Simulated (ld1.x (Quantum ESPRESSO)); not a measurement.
The numbers below are computed, except where a source is named.
## Hardness and transferability of assorted potentials

Generated with ld1.x 7.5 (TM, RRKJ, ultrasoft, PAW), atompaw 4.2 or ONCVPSP 4.0.1. The cutoff is in Ry: for ld1.x and atompaw files where the sum of valence levels is converged to 10 mRy in a Bessel basis, for ONCV files where the hardest occupied wave has 1 mHa per electron of residual kinetic energy. The error is the largest all-electron minus pseudo excitation energy over each file’s own test configurations (ionisations up to +4, promotions, holes and added fractions of an electron), all of which were solved. The labels leave out finer settings (local radius, basis sizes, second energies), which also bear on the numbers. Spin-polarised tests are not counted. The rows are a selection from randomly drawn settings: files with unsolved tests, undetermined cutoffs or missed reference levels are left out.

A true bound ghost makes a file unfit for plane-wave use even where its test errors are small: the radial tests pick states by their node count and pass the ghost by.

```csv
element,potential,cutoff (Ry),largest error (meV),bound ghosts
Si,"RRKJ, LDA (PZ), non-relativistic, rc 1.50/1.95/1.45 (spd), local smoothed, core correction yes, reference 3s2 3p1.5",18,+79,none
Ge,"TM, PBEsol, scalar-relativistic, rc 1.40/1.65/1.35 (spd), local d, core correction yes, reference 4s2 4p2",35,-284,"s, p"
Re,"TM semilocal, LDA (PZ), scalar-relativistic, rc 2.25/1.80/2.40/2.00 (spdf), local s, core correction yes, reference 5p6 5d5 6s2 6p0",40,+212,none
Pt,"ultrasoft, PBE, scalar-relativistic, rc 2.90/3.25/2.00 (spd), local smoothed, core correction no, reference 5d9 6s1 6p0",30,-26,none
Au,"PAW, PBE, scalar-relativistic, rc 2.05/1.90/1.80 (spd), local smoothed, core correction yes, reference 5p6 5d10 6s1 6p0",35,-82,s
Au,"TM, PBE, scalar-relativistic, rc 1.70/2.60/1.40 (spd), local s, core correction yes, reference 5d10 6s0 6p1",55,-48,none
U,"RRKJ, LDA (PZ), scalar-relativistic, rc 3.35/2.60/2.95/1.95 (spdf), local s, core correction yes, reference 5f3 6p6 6d1 7s1.5 7p0",55,-339,none
```

Problem. Fill in the row for Nd: TM semilocal, PBE, scalar-relativistic, rc 2.95/4.20/2.60/1.75 (spdf), local s, core correction no, reference 4f3 5d1 6s2 6p0.

Solution. cutoff 120 Ry, largest error -1124 meV, bound ghosts: none.

Problem. Fill in the row for Se: TM semilocal, PBE, scalar-relativistic, rc 1.15/2.00/1.10 (spd), local s, core correction yes, reference 3d10 4s2 4p4.

Solution. cutoff 260 Ry, largest error -464 meV, bound ghosts: none.

Problem. Fill in the row for Kr: TM, PBEsol, fully relativistic, rc 1.40/1.20/1.25 (spd), local s, core correction no, reference 4s2 4p4.

Solution. cutoff 80 Ry, largest error +7.9 meV, bound ghosts: p3/2, d5/2, d3/2.

Cost: 10 timed runs behind this took 1.1 to 3.9 s of wall time each (median 2.1 s), on one thread (processor not recorded).
